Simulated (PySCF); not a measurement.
PySCF input:

```python
from pyscf import gto, scf, dft

mol = gto.M(
    atom='''
    Te   -0.00000000   -0.00000000   -0.03158065
    H     0.00000000    0.00000000    1.64219355
    ''',
    basis='def2-tzvpd',
    ecp='def2-tzvp',
    charge=-1,
    spin=0,
    verbose=4,
)

mf = dft.RKS(mol, xc='pw6b95').density_fit(auxbasis='def2-universal-jkfit')
mf.grids.level = 3
mf.conv_tol = 1e-9
mf.max_cycle = 100
mf.max_memory = 1500
mf.kernel()
if not mf.converged:
    mf = mf.newton()
    mf.kernel(mf.make_rdm1())
mf.analyze()
```

**Question.** What final total energy does it print?

**Answer.** -268.84200 Eh (PW6B95/def2-TZVPD).

Whether it binds its extra electron was not tested at this geometry.
